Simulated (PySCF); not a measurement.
From results back to the method.

C₅H₆F₂.
InChI=1S/C5H6F2/c6-2-5-1-3(5)4(5)7/h3-4H,1-2H2/t3-,4+,5+/m1/s1

The closed-shell ground state was solved 4 times with PySCF (density fitting, gas phase), always in the pcSseg-1 basis (149 functions), with these functionals: B3LYP, B97-D, PBE0 and wB97X-D. Geometry: PBE0-D3(BJ)/def2-SVP, one conformer, isolated molecule.

```tsv
row	total energy (Eh)	HOMO (eV)	LUMO (eV)	dipole (D)
P	-393.2853	-7.86	1.45	2.21
Q	-393.4527	-6.58	0.65	2.09
R	-393.7054	-7.64	1.11	2.18
S	-393.5801	-9.72	3.30	2.27
```

Problem. Which functional belongs to which row?

Solution. P = PBE0, Q = B97-D, R = B3LYP, S = wB97X-D. By rising HOMO–LUMO gap: B97-D (GGA) 7.23 eV; B3LYP (global hybrid, 20 % exact exchange) 8.75 eV; PBE0 (global hybrid, 25 % exact exchange) 9.31 eV; wB97X-D (range-separated hybrid) 13.02 eV. Total energies of different functionals aren't bounds to one another; each is stationary for its own functional.

Conformer computed: `[F:1][CH2:2][C@@:3]12[CH2:4][C@@H:5]1[C@@H:6]2[F:7]`: F1–C2–C3–C4 -135°.

B97-D and wB97X-D is run here without its empirical dispersion term; that term would change no orbital, density or response property at a fixed geometry.

Wall times with 13 atoms in the input: B3LYP/pcSseg-1 NMR shielding, 11 s; PBE0/pcSseg-1 NMR shielding, 11 s; wB97X-D/pcSseg-1 NMR shielding, 15 s; B97-D/pcSseg-1 NMR shielding, 17 s. They ran on one thread of Arm Neoverse V2. Each time covers all that its run computed. The hosts were shared, so the times are rough.
